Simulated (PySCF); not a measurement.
PySCF input:

```python
from pyscf import gto, scf, dft

mol = gto.M(
    atom='''
    Sb   -0.00000000   -0.00000000   -1.29665455
    Sb    0.00000000    0.00000000    1.29665455
    ''',
    basis='def2-tzvpd',
    ecp='def2-tzvp',
    charge=-1,
    spin=1,
    symmetry='D2h',
    verbose=4,
)

mf = dft.UKS(mol, xc='tpss').density_fit(auxbasis='def2-universal-jkfit')
mf.grids.level = 3
mf.conv_tol = 1e-9
mf.max_cycle = 100
mf.max_memory = 1500
mf.kernel()
if not mf.converged:
    mf = mf.newton()
    mf.kernel(mf.make_rdm1())
mf.analyze()
```

Q: Predict the final energy.

A: -480.38848 Eh (TPSS/def2-TZVPD).
